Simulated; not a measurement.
Species: Rf2.5+. Configuration: [Rn] 5f14 6d0.5 7s1 (fractional occupations, a model configuration).

Method: Dirac Kohn-Sham, PBEsol, spin-unpolarised, spherical densities, point nucleus; open shells are shared between the two j in proportion to 2j + 1; computed with a radial shooting solver on a logarithmic mesh with Libxc functionals.

Energy parts (eV):
total: -1054953.26
kinetic: 1415551.81
electron-nucleus: -2837147.64
Hartree: 382892.88
exchange-correlation: -16250.32

Orbitals (lengths in bohr, moments of r in powers of bohr):
| orbital | occ. | eigenvalue (eV) | <r> |
|---|---|---|---|
| 1s1/2 | 2 | -157758.8 | 0.01119 |
| 2s1/2 | 2 | -30967.40 | 0.04610 |
| 2p1/2 | 2 | -29946.87 | 0.03660 |
| 2p3/2 | 4 | -22740.07 | 0.04864 |
| 3s1/2 | 2 | -8125.170 | 0.1211 |
| 3p1/2 | 2 | -7667.358 | 0.1130 |
| 3p3/2 | 4 | -5953.968 | 0.1345 |
| 3d3/2 | 4 | -5277.402 | 0.1151 |
| 3d5/2 | 6 | -4960.097 | 0.1211 |
| 4s1/2 | 2 | -2229.647 | 0.2607 |
| 4p1/2 | 2 | -2017.511 | 0.2575 |
| 4p3/2 | 4 | -1544.146 | 0.2978 |
| 4d3/2 | 4 | -1222.921 | 0.2904 |
| 4d5/2 | 6 | -1141.298 | 0.3017 |
| 4f5/2 | 6 | -717.9747 | 0.2827 |
| 4f7/2 | 8 | -694.7803 | 0.2880 |
| 5s1/2 | 2 | -545.2731 | 0.5248 |
| 5p1/2 | 2 | -456.0741 | 0.5387 |
| 5p3/2 | 4 | -328.9470 | 0.6224 |
| 5d3/2 | 4 | -201.9228 | 0.6732 |
| 5d5/2 | 6 | -183.4328 | 0.7010 |
| 5f5/2 | 6 | -41.2698 | 0.9250 |
| 5f7/2 | 8 | -38.2736 | 0.9536 |
| 6s1/2 | 2 | -99.6792 | 1.140 |
| 6p1/2 | 2 | -72.0233 | 1.254 |
| 6p3/2 | 4 | -51.1478 | 1.514 |
| 6d3/2 | 0.2 | -22.7038 | 2.126 |
| 6d5/2 | 0.3 | -21.3043 | 2.242 |
| 7s1/2 | 1 | -23.6709 | 2.771 |

The highest occupied level is 6d5/2 at -21.304 eV. The density falls to 0.001 e/bohr^3 at r = 3.94 bohr.

The calculation behind this took 0.26 s of wall time on one thread (processor not recorded).
